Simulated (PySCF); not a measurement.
How a change of structure moves an absorption spectrum

Method: TDDFT PBE0/def2-SVPD, vertical, gas phase, core orbitals frozen in the response (PySCF 2.14.0, density-fitted response routines). Geometries: GFN2-xTB; one conformer of each isolated species. Triplets are in the Tamm–Dancoff approximation. 'Strongest' means the level of largest summed f among the lowest 8 singlets; it needn't be the same kind of state in each.

Parent: `FC(F)(F)C[SiH2]P[SiH3]`, with lowest singlet excitation energy 5.91 eV, oscillator strength of the strongest level 0.26, HOMO–LUMO gap 7.27 eV, LUMO energy -0.27 eV, lowest triplet energy 5.35 eV. Its spectrum: 5.91 eV (f 0.013); 6.25 eV (f 0.052); 6.47 eV (f 0.064); 6.68 eV (f 0.038); 6.83 eV (f 0.009).

Shifts from the parent:

| change | SMILES | Δ S1 (eV) | Δ f (strongest) | Δ gap (eV) | Δ LUMO (eV) | Δ T1 (eV) |
| --- | --- | --- | --- | --- | --- | --- |
| terminal Si group replaced by H | FC(F)(F)C[SiH2]P | +0.68 | -0.07 | +0.59 | +0.29 | +0.30 |
| ring closed by a new Si-C bond | FC(F)(F)C1[SiH2]P[SiH2]1 | -0.85 | -0.22 | -0.97 | -0.80 | -0.82 |
| P replaced by N | FC(F)(F)C[SiH2]N[SiH3] | +0.07 | -0.23 | +0.11 | -0.01 | +0.30 |

Problem. Predict the same shifts for this change: C replaced by Si (`FC(F)(F)[SiH2][SiH2]P[SiH3]`).

Solution. Δ lowest singlet excitation energy -0.56 eV, Δ oscillator strength of the strongest level -0.20, Δ HOMO–LUMO gap -0.76 eV, Δ LUMO energy -0.76 eV, Δ lowest triplet energy -0.28 eV. Spectrum: 232 nm (f 0.008); 217 nm (f 0.004); 204 nm (f 0.047); 194 nm (f 0.063); 191 nm (f 0.026). S1 falls most with ring closed by a new Si-C bond (-0.85 eV), and it rises most with terminal Si group replaced by H (+0.68 eV). S1 is simply the lowest singlet of each species and needn't be the same kind of state throughout. Over these 4 changes the shifts of S1 and of the HOMO–LUMO gap correlate with r = 0.99.

Time and hardware: 5 timed runs behind this (TDDFT PBE0/def2-SVPD; inputs of 13 to 16 atoms) took 22 to 39 s of wall time each (median 36 s), on one thread of Arm Neoverse V2 or Intel Xeon 6975P-C. The hosts were shared with other jobs.
